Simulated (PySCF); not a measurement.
Computed with PBE-D3(BJ)/def2-TZVP (PySCF).

```python
import json, numpy as np
from pyscf import gto, dft
from fastk import lowrank_exchange
atoms = """
N      1.788820    -0.019383    -0.271034
C      0.638821    -0.054190    -0.015941
C     -0.697767     0.283089     0.216907
O     -1.729871    -0.209513     0.522222
"""
def scf(charge, spin, dm0=None):
    mol = gto.M(atom=atoms, basis='def2-tzvp', ecp={}, charge=charge, spin=spin, verbose=4, max_memory=5040)
    mf = dft.KS(mol, xc='pbe').density_fit(auxbasis="def2-universal-jkfit")
    mf.disp = 'd3bj'
    mf.grids.level = 3
    mf.conv_tol = 1e-8
    mf.max_cycle = 60
    mf.kernel(dm0)
    if not mf.converged:
        mf = mf.newton().run(mf.mo_coeff, mf.mo_occ).undo_soscf()
    return mf
mf = scf(0, 1)
lowrank_exchange(mf)  # same exchange matrices as the stock routine, built faster for response steps
mo, _, stable, _ = mf.stability(return_status=True)
if not stable:
    mf.kernel(mf.make_rdm1(mo, mf.mo_occ))
e, occ = np.ravel(mf.mo_energy), np.ravel(mf.mo_occ)
ev = 27.211386245988
occupied, empty = np.sort(e[occ > 0]) * ev, np.sort(e[occ == 0]) * ev
print("highest occupied levels (eV):", np.round(occupied[-6:], 3))
print("lowest empty levels (eV):", np.round(empty[:6], 3))
res = dict(converged=bool(mf.converged), energy=mf.e_tot, dispersion=float(mf.get_dispersion()) if mf.do_disp() else 0.0, nlc=bool(mf.do_nlc()), nao=mf.mol.nao, cycles=mf.cycles,
           occupied=occupied[-8:].tolist(), empty=empty[:8].tolist(), dipole=mf.dip_moment().tolist(), s2=float(mf.spin_square()[0]),
           mulliken=mf.mulliken_pop(verbose=3)[1].tolist(), meta_lowdin=mf.mulliken_meta(verbose=3)[1].tolist())
res["spin_pop"] = mf.mulliken_spin_pop(verbose=3)[1].tolist()
json.dump(res, open("result.json", "w"))
```

Output (fastk is a local helper that only speeds up exchange builds; the second block of atomic charges is the meta-Löwdin one):

```
nuclear repulsion = 81.2941544848451
number of shells = 44
number of NR pGTOs = 184
number of NR cGTOs = 124
basis = def2-tzvp
ecp = {}

******** <class 'pyscf.df.df_jk.DFUKS'> ********
method = DFUKS
initial guess = minao
damping factor = 0
level_shift factor = 0
DIIS = <class 'pyscf.scf.diis.CDIIS'>
diis_start_cycle = 1
diis_space = 8
diis_damp = 0
SCF conv_tol = 1e-08
SCF conv_tol_grad = None
SCF max_cycles = 60
direct_scf = False
number electrons alpha = 14  beta = 13
XC library pyscf.dft.libxc version 7.1.2
    S. Lehtola, C. Steigemann, M. J. T. Oliveira, and M. A. L. Marques,  SoftwareX 7, 1–5 (2018)
XC functionals = pbe
    J. P. Perdew, K. Burke, and M. Ernzerhof,  Phys. Rev. Lett. 77, 3865 (1996)
    J. P. Perdew, K. Burke, and M. Ernzerhof,  Phys. Rev. Lett. 78, 1396 (1997)
    J. P. Perdew, K. Burke, and M. Ernzerhof,  Phys. Rev. Lett. 77, 3865 (1996)
    J. P. Perdew, K. Burke, and M. Ernzerhof,  Phys. Rev. Lett. 78, 1396 (1997)
radial grids:
    Treutler-Ahlrichs [JCP 102, 346 (1995); DOI:10.1063/1.469408] (M4) radial grids

becke partition: Becke, JCP 88, 2547 (1988); DOI:10.1063/1.454033
grids dens level: 3
symmetrized grids: False
small_rho_cutoff = 0
tot grids = 56224
Calc dispersion correction with DFTD3.
Parameters: xc=pbe, version=d3bj, atm=False
init E= -206.473107158206
  alpha nocc = 14  HOMO = -0.193225523364529  LUMO = -0.163194803758177
  beta  nocc = 13  HOMO = -0.368798886255427  LUMO = -0.193225523364529

WARN: HOMO -0.193225523364529 >= LUMO -0.193225523364529

cycle= 1 E= -205.831927968685  delta_E= 0.641  |g|= 0.545  |ddm|= 1.55
  alpha nocc = 14  HOMO = -0.164095746602811  LUMO = -0.113680949053627
  beta  nocc = 13  HOMO = -0.277858820997022  LUMO = -0.132872854224534
  HOMO = -0.164095746603  LUMO = -0.132872854225  gap/eV = 0.84962
cycle= 2 E= -204.622493040333  delta_E= 1.21  |g|= 1.79  |ddm|= 2.04
  alpha nocc = 14  HOMO = -0.20321572865965  LUMO = -0.147921145602718
  beta  nocc = 13  HOMO = -0.311202801358637  LUMO = -0.156232139763848
  HOMO = -0.20321572866  LUMO = -0.156232139764  gap/eV = 1.27849
cycle= 3 E= -205.942051502417  delta_E= -1.32  |g|= 0.11  |ddm|= 1.62
  alpha nocc = 14  HOMO = -0.21161254875458  LUMO = -0.16236929151969
  beta  nocc = 13  HOMO = -0.347377377790643  LUMO = -0.165362456504317
  HOMO = -0.211612548755  LUMO = -0.165362456504  gap/eV = 1.25853
cycle= 4 E= -205.937685977997  delta_E= 0.00437  |g|= 0.148  |ddm|= 0.239
  alpha nocc = 14  HOMO = -0.217815714639897  LUMO = -0.162807667316271
  beta  nocc = 13  HOMO = -0.338021589125415  LUMO = -0.168629994575688
  HOMO = -0.21781571464  LUMO = -0.168629994576  gap/eV = 1.33841
cycle= 5 E= -205.946344869781  delta_E= -0.00866  |g|= 0.0808  |ddm|= 0.15
  alpha nocc = 14  HOMO = -0.215751553426013  LUMO = -0.161091560058297
  beta  nocc = 13  HOMO = -0.336384739323951  LUMO = -0.166114137887352
  HOMO = -0.215751553426  LUMO = -0.166114137887  gap/eV = 1.35070
cycle= 6 E= -205.949116802179  delta_E= -0.00277  |g|= 0.0173  |ddm|= 0.0498
  alpha nocc = 14  HOMO = -0.213592915218491  LUMO = -0.158996953070719
  beta  nocc = 13  HOMO = -0.335030203109436  LUMO = -0.163607358906841
  HOMO = -0.213592915218  LUMO = -0.163607358907  gap/eV = 1.36018
cycle= 7 E= -205.949250846193  delta_E= -0.000134  |g|= 0.00316  |ddm|= 0.0158
  alpha nocc = 14  HOMO = -0.214208052497618  LUMO = -0.159312586070094
  beta  nocc = 13  HOMO = -0.335120850215874  LUMO = -0.163839164901821
  HOMO = -0.214208052498  LUMO = -0.163839164902  gap/eV = 1.37061
cycle= 8 E= -205.94925690778  delta_E= -6.06e-06  |g|= 0.0012  |ddm|= 0.00431
  alpha nocc = 14  HOMO = -0.214178266394033  LUMO = -0.159219667836063
  beta  nocc = 13  HOMO = -0.335122108282366  LUMO = -0.163709380149379
  HOMO = -0.214178266394  LUMO = -0.163709380149  gap/eV = 1.37333
cycle= 9 E= -205.949257871201  delta_E= -9.63e-07  |g|= 0.0002  |ddm|= 0.00122
  alpha nocc = 14  HOMO = -0.214186450292882  LUMO = -0.159222423088631
  beta  nocc = 13  HOMO = -0.335138268171012  LUMO = -0.163705953059264
  HOMO = -0.214186450293  LUMO = -0.163705953059  gap/eV = 1.37364
cycle= 10 E= -205.949257930306  delta_E= -5.91e-08  |g|= 9.21e-05  |ddm|= 0.000446
  alpha nocc = 14  HOMO = -0.214189846501402  LUMO = -0.159216752322419
  beta  nocc = 13  HOMO = -0.335131891697936  LUMO = -0.163707491160464
  HOMO = -0.214189846501  LUMO = -0.16370749116  gap/eV = 1.37369
cycle= 11 E= -205.949257940637  delta_E= -1.03e-08  |g|= 3.19e-05  |ddm|= 0.000173
  alpha nocc = 14  HOMO = -0.214187905110041  LUMO = -0.159214087931455
  beta  nocc = 13  HOMO = -0.335127665475543  LUMO = -0.16370803528065
  HOMO = -0.21418790511  LUMO = -0.163708035281  gap/eV = 1.37363
cycle= 12 E= -205.94925794141  delta_E= -7.73e-10  |g|= 3.38e-05  |ddm|= 7.48e-05
  alpha nocc = 14  HOMO = -0.214186582644949  LUMO = -0.15921518770774
  beta  nocc = 13  HOMO = -0.335136217647919  LUMO = -0.163707140415364
  HOMO = -0.214186582645  LUMO = -0.163707140415  gap/eV = 1.37362
Extra cycle  E= -205.949257934572  delta_E= 6.84e-09  |g|= 0.000127  |ddm|= 0.000104
converged SCF energy = -205.949257934572  <S^2> = 0.75356287  2S+1 = 2.0035597
uhf_internal: lowest eigs of H = [0.24306669 0.28871868 0.30892049]
<class 'pyscf.df.df_jk.DFUKS'> wavefunction is stable in the internal stability analysis
highest occupied levels (eV): [-9.85  -9.704 -9.615 -9.492 -9.12  -5.828]
lowest empty levels (eV): [-4.631 -4.455 -4.332 -1.241 -0.747  0.706]
Calc dispersion correction with DFTD3.
Parameters: xc=pbe, version=d3bj, atm=False
Dipole moment(X, Y, Z, Debye): -1.11985,  0.18174,  0.21270
 ** Mulliken atomic charges   ( Nelec_alpha | Nelec_beta ) **
charge of  0N =      0.03341  (     3.58754      3.37905 )
charge of  1C =     -0.12766  (     3.06485      3.06281 )
charge of  2C =      0.16937  (     3.18631      2.64432 )
charge of  3O =     -0.07513  (     4.16131      3.91382 )
 ** Mulliken pop alpha/beta on meta-lowdin orthogonal AOs **
 ** Mulliken atomic charges   ( Nelec_alpha | Nelec_beta ) **
charge of  0N =     -0.12405  (     3.66609      3.45795 )
charge of  1C =      0.05005  (     2.98329      2.96665 )
charge of  2C =      0.25546  (     3.12957      2.61497 )
charge of  3O =     -0.18147  (     4.22105      3.96042 )
 ** Mulliken Spin Density (per atom)  **
spin density of  0 N =      0.20849
spin density of  1 C =      0.00204
spin density of  2 C =      0.54199
spin density of  3 O =      0.24748
```

Cost: about 80 core-seconds (a rough figure).
